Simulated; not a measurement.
`C=C([SiH3])[SiH2]C`. The species carries charge 0 and has multiplicity 1.

```json
{"atom": "C1", "x (Å)": "0.4612", "y (Å)": "2.0015", "z (Å)": "-0.4755"}
{"atom": "C2", "x (Å)": "0.1055", "y (Å)": "0.8639", "z (Å)": "0.1309"}
{"atom": "Si3", "x (Å)": "-1.4341", "y (Å)": "0.8394", "z (Å)": "1.1818"}
{"atom": "Si4", "x (Å)": "1.1539", "y (Å)": "-0.6669", "z (Å)": "-0.0943"}
{"atom": "C5", "x (Å)": "0.1725", "y (Å)": "-2.0566", "z (Å)": "-0.8716"}
{"atom": "H6", "x (Å)": "-0.1157", "y (Å)": "2.9205", "z (Å)": "-0.3808"}
{"atom": "H7", "x (Å)": "1.3525", "y (Å)": "2.0722", "z (Å)": "-1.0978"}
{"atom": "H8", "x (Å)": "-1.1108", "y (Å)": "0.4351", "z (Å)": "2.5774"}
{"atom": "H9", "x (Å)": "-2.0567", "y (Å)": "2.1910", "z (Å)": "1.1896"}
{"atom": "H10", "x (Å)": "-2.4170", "y (Å)": "-0.1468", "z (Å)": "0.6531"}
{"atom": "H11", "x (Å)": "2.3193", "y (Å)": "-0.3031", "z (Å)": "-0.9498"}
{"atom": "H12", "x (Å)": "1.6623", "y (Å)": "-1.1136", "z (Å)": "1.2342"}
{"atom": "H13", "x (Å)": "-0.2148", "y (Å)": "-1.7584", "z (Å)": "-1.8486"}
{"atom": "H14", "x (Å)": "0.7977", "y (Å)": "-2.9424", "z (Å)": "-1.0067"}
{"atom": "H15", "x (Å)": "-0.6758", "y (Å)": "-2.3359", "z (Å)": "-0.2420"}
```

Question: What are the harmonic wavenumbers in cm⁻¹ at PBE0-D4/def2-TZVP (finite differences of forces, unscaled)? (An estimate is asked.)

Answer: Computed: 41, 113, 128, 156, 199, 283, 328, 483, 501, 584, 623, 692, 723, 746, 775, 854, 883, 896, 931, 935, 946, 953, 1022, 1159, 1277, 1449, 1450, 1454, 1647, 2197, 2200, 2210, 2214, 2220, 3050, 3100, 3135, 3138, 3175.

Question: Is this a minimum?

Answer: Yes, all 39 modes are real.

Question: Give the ideal-gas thermochemistry at 298.15 K and 1 bar (rigid rotor, harmonic oscillator; point group C1, symmetry number 1).

Answer: Zero-point energy 292.3 kJ/mol; H(298) − E = 317.7 kJ/mol; entropy 380.3 J/(mol·K), of which translation 166.6, rotation 115.9, vibration 97.8; G(298) − E = 204.3 kJ/mol. Modes under 100 cm⁻¹ are hindered rotations or soft bends, so the harmonic entropy is rough.

Question: Rotational constants (cm⁻¹)?

Answer: 0.1364, 0.06449, 0.04981.

Wall times of runs on this molecule (15 atoms): PBE0-D4/def2-TZVP relaxation, 46 s; PBE0-D4/def2-TZVP vibrational analysis, 4.4 min. They ran on 4 threads of Arm Neoverse V2. The hosts were shared, so the times are rough. The program was a development build.
